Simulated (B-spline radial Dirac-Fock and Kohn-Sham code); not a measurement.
**Scattering functions of Th⁷⁴⁺**

System: thorium as Th⁷⁴⁺ in the configuration 1s2 2s2 2p6 3s2 3p4.

The computed values come from a radial atomic solver: configuration-average Dirac-Fock orbitals. f₀ is the Fourier transform of the spherical electron density, S the Waller-Hartree incoherent function, and s = sin θ/λ. The electron scattering factor follows from the Mott-Bethe formula f_e = 0.023934 Å⁻¹·(Z − f₀)/s².

```
s (Å⁻¹)      f₀       S  f_e (Å)
      0  16.000   0.000        –
   0.05  15.997   0.004  708.477
    0.1  15.987   0.015  177.142
   0.15  15.972   0.034   78.746
    0.2  15.950   0.060   44.308
   0.25  15.921   0.094   28.368
    0.3  15.887   0.135   19.709
   0.35  15.847   0.184   14.488
    0.4  15.800   0.239   11.099
   0.45  15.748   0.301    8.776
    0.5  15.690   0.369    7.114
    0.6  15.556   0.526    4.949
    0.7  15.401   0.705    3.644
    0.8  15.226   0.907    2.796
    0.9  15.031   1.127    2.215
      1  14.819   1.365    1.799
    1.1  14.591   1.617    1.492
    1.2  14.348   1.880    1.257
    1.4  13.826   2.433    0.930
    1.6  13.266   3.004    0.717
    1.8  12.684   3.578    0.571
      2  12.090   4.141    0.466
    2.5  10.637   5.448    0.304
      3   9.328   6.563    0.215
    3.5   8.235   7.490    0.160
      4   7.362   8.266    0.124
      5   6.131   9.511    0.080
      6   5.273  10.515    0.056
```

f₀ starts at the number of electrons, 16, and has fallen to half at s ≈ 3.63 Å⁻¹. The sum of ⟨r²⟩ over the electrons is 0.1714 bohr². For an ion f_e diverges as s goes to zero, because of the net charge.
